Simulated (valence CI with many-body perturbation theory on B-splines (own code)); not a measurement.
# Og85+: calculated level list

Computed by configuration interaction combined with many-body perturbation theory (CI+MBPT): five valence electrons over a frozen Dirac-Fock core [Ar] 3d10, a basis of 11 s, 11 p, 10 d, 8 f, 5 g, 2 h functions for each j, with the one-electron correlation potential Σ1 (screened to all orders), the two-electron term Σ2, the three-electron term Σ3, Breit, model QED; selected single and double excitations, second order for the rest, scaled by the run's own slope (own B-spline code, finite nucleus).

No measured spectrum was set against this ion. As an estimate, large intervals hold to a few tenths of a per cent, small ones and those within an open d or f shell to about a per cent. Among the levels kept, up to 2300 cm⁻¹ of a level comes from second order outside the variational space, and about a tenth of that is noise between levels of different J, which matters for small intervals. The start configuration was taken from a lighter ion of the sequence.

Levels 1 to 45 of 143, with energies above the lowest level, (4s^2 4p1/2^2 4p3/2) J=3/2. "Leading %" is the weight of the configuration and term that name the level; weights of strongly mixed levels are sums over their largest components and can fall short. In the jj column 3d3/2^4 stands for four electrons in 3d with j = 3/2. Lifetimes count E1, E2, E3, M1 and M2 decay at the calculated energies, and are blank where another channel may lead or the interval is too uncertain; long ones can be off by a factor of two.

```csv
No.,Configuration,Term,J,E (eV),Leading %,Second component,Leading jj,Lifetime
1,4s2 4p3,2P°,3/2,0.0,50,28 % 4s2 4p3 2D°,4s^2 4p1/2^2 4p3/2 (100 %),
2,4s2 4p2 4d,2D,3/2,323.7,44,32 % 4s2 4p2 4d 4F,4s^2 4p1/2^2 4d3/2 (100 %),11.2 ps
3,4s2 4p2 4d,2D,5/2,558.5,37,18 % 4s2 4p2 4d 4D,4s^2 4p1/2^2 4d5/2 (100 %),333 fs
4,4s2 4p2 4f,2F°,5/2,899.1,42,29 % 4s2 4p2 4f 4G°,4s^2 4p1/2^2 4f5/2 (100 %),443 fs
5,4s2 4p2 4f,2F°,7/2,975.6,38,17 % 4s2 4p2 4f 4F°,4s^2 4p1/2^2 4f7/2 (100 %),1.09 ps
6,4s2 4p3,4S°,3/2,1299.3,55,44 % 4s2 4p3 2D°,4s^2 4p1/2 4p3/2^2 (100 %),54.8 ps
7,4s2 4p3,2D°,5/2,1308.1,100,,4s^2 4p1/2 4p3/2^2 (100 %),31.1 ps
8,4s2 4p3,2P°,1/2,1321.7,100,,4s^2 4p1/2 4p3/2^2 (100 %),71.8 ps
9,4s 4p4,4P,5/2,1524.8,66,32 % 4s 4p4 2D,4s 4p1/2^2 4p3/2^2 (98 %),94.3 fs
10,4s 4p4,2S,1/2,1554.1,63,22 % 4s 4p4 4P,4s 4p1/2^2 4p3/2^2 (95 %),36.5 fs
11,4s 4p4,2P,3/2,1555.4,49,31 % 4s 4p4 2D,4s 4p1/2^2 4p3/2^2 (92 %),19.2 fs
12,4s2 4p2 4d,4F,5/2,1619.8,46,44 % 4s2 4p2 4d 2F,4s^2 4p1/2 4p3/2 4d3/2 (99 %),14.5 ps
13,4s2 4p2 4d,4F,3/2,1622.0,40,26 % 4s2 4p2 4d 4D,4s^2 4p1/2 4p3/2 4d3/2 (99 %),244 fs
14,4s2 4p2 4d,4D,1/2,1622.3,80,14 % 4s2 4p2 4d 2P,4s^2 4p1/2 4p3/2 4d3/2 (100 %),14.0 ps
15,4s2 4p2 4d,2G,7/2,1630.0,58,25 % 4s2 4p2 4d 2F,4s^2 4p1/2 4p3/2 4d3/2 (100 %),35.5 ps
16,4s2 4p2 4d,2D,5/2,1658.8,39,24 % 4s2 4p2 4d 2F,4s^2 4p1/2 4p3/2 4d3/2 (99 %),12.0 fs
17,4s2 4p2 4d,2D,3/2,1662.8,37,27 % 4s2 4p2 4d 2P,4s^2 4p1/2 4p3/2 4d3/2 (93 %),8.20 fs
18,4s2 4p2 4d,2P,1/2,1664.6,40,32 % 4s2 4p2 4d 4P,4s^2 4p1/2 4p3/2 4d3/2 (96 %),10.4 fs
19,4s2 4p2 4d,4D,7/2,1839.5,49,35 % 4s2 4p2 4d 4F,4s^2 4p1/2 4p3/2 4d5/2 (100 %),65.0 ps
20,4s 4p3 4d,4D°,5/2,1844.9,29,15 % 4s 4p3 4d 6D°,4s 4p1/2^2 4p3/2 4d3/2 (99 %),2.55 ps
21,4s 4p3 4d,4D°,3/2,1845.7,30,18 % 4s 4p3 4d 6D°,4s 4p1/2^2 4p3/2 4d3/2 (99 %),429 fs
22,4s 4p3 4d,4P°,1/2,1846.8,48,23 % 4s 4p3 4d 6D°,4s 4p1/2^2 4p3/2 4d3/2 (99 %),4.72 ps
23,4s2 4p2 4d,2G,9/2,1849.8,66,34 % 4s2 4p2 4d 4F,4s^2 4p1/2 4p3/2 4d5/2 (100 %),154 ps
24,4s2 4p2 4d,2P,3/2,1853.6,49,22 % 4s2 4p2 4d 4P,4s^2 4p1/2 4p3/2 4d5/2 (99 %),448 fs
25,4s 4p3 4d,2F°,7/2,1855.8,28,22 % 4s 4p3 4d 4F°,4s 4p1/2^2 4p3/2 4d3/2 (99 %),3.05 ps
26,4s2 4p2 4d,2F,5/2,1857.3,39,33 % 4s2 4p2 4d 2D,4s^2 4p1/2 4p3/2 4d5/2 (100 %),469 fs
27,4s 4p3 4d,2D°,3/2,1873.0,36,15 % 4s 4p3 4d 4D°,4s 4p1/2^2 4p3/2 4d3/2 (94 %),35.1 fs
28,4s2 4p2 4d,4P,5/2,1873.2,43,35 % 4s2 4p2 4d 2D,4s^2 4p1/2 4p3/2 4d5/2 (99 %),169 fs
29,4s2 4p2 4d,2F,7/2,1877.3,69,18 % 4s2 4p2 4d 4F,4s^2 4p1/2 4p3/2 4d5/2 (99 %),193 fs
30,4s 4p3 4d,2F°,5/2,1879.8,37,20 % 4s 4p3 4d 4G°,4s 4p1/2^2 4p3/2 4d3/2 (97 %),18.9 fs
31,4s 4p3 4d,4D°,1/2,1882.0,44,31 % 4s 4p3 4d 2P°,4s 4p1/2^2 4p3/2 4d3/2 (96 %),22.8 fs
32,4s2 4p2 4d,2D,3/2,1882.5,60,23 % 4s2 4p2 4d 2P,4s^2 4p1/2 4p3/2 4d5/2 (100 %),289 fs
33,4s2 4p2 4d,2P,1/2,1884.0,55,38 % 4s2 4p2 4d 2S,4s^2 4p1/2 4p3/2 4d5/2 (99 %),245 fs
34,4s2 4p 4d2,4G°,5/2,1950.5,48,36 % 4s2 4p 4d2 2F°,4s^2 4p1/2 4d3/2^2 (97 %),31.4 fs
35,4s2 4p 4d2,2P°,1/2,1986.7,49,34 % 4s2 4p 4d2 4D°,4s^2 4p1/2 4d3/2^2 (96 %),12.6 fs
36,4s2 4p 4d2,2D°,3/2,1994.9,41,30 % 4s2 4p 4d2 4F°,4s^2 4p1/2 4d3/2^2 (94 %),6.56 fs
37,4s 4p3 4d,4F°,9/2,2061.1,52,24 % 4s 4p3 4d 6D°,4s 4p1/2^2 4p3/2 4d5/2 (99 %),11.4 ps
38,4s 4p3 4d,2D°,5/2,2080.0,30,21 % 4s 4p3 4d 4D°,4s 4p1/2^2 4p3/2 4d5/2 (98 %),104 fs
39,4s 4p3 4d,2F°,7/2,2088.7,31,18 % 4s 4p3 4d 4D°,4s 4p1/2^2 4p3/2 4d5/2 (97 %),159 fs
40,4s 4p3 4d,2D°,3/2,2091.9,38,17 % 4s 4p3 4d 4D°,4s 4p1/2^2 4p3/2 4d5/2 (97 %),125 fs
41,4s 4p3 4d,4D°,7/2,2100.0,35,28 % 4s 4p3 4d 2F°,4s 4p1/2^2 4p3/2 4d5/2 (95 %),27.7 fs
42,4s 4p3 4d,2P°,1/2,2111.9,50,22 % 4s 4p3 4d 4D°,4s 4p1/2^2 4p3/2 4d5/2 (98 %),270 fs
43,4s 4p3 4d,2P°,3/2,2115.5,33,14 % 4s 4p3 4d 2D°,4s 4p1/2^2 4p3/2 4d5/2 (94 %),28.4 fs
44,4s 4p3 4d,2D°,5/2,2120.1,36,22 % 4s 4p3 4d 2F°,4s 4p1/2^2 4p3/2 4d5/2 (94 %),29.5 fs
45,4s 4p2 4d2,4F,3/2,2171.3,44,22 % 4s 4p2 4d2 6G,4s 4p1/2^2 4d3/2^2 (99 %),3.29 ps
```

The ionisation energy to 4s2 4p2 3P_0 of the next ion comes out as 7580.2 eV. All 143 levels together are meant to be complete up to 2788.2 eV.

Timing: a run of the calculation behind this took 4.3 min of wall time on one thread of Arm Neoverse V1. The host was shared with other jobs, which can slow a run.
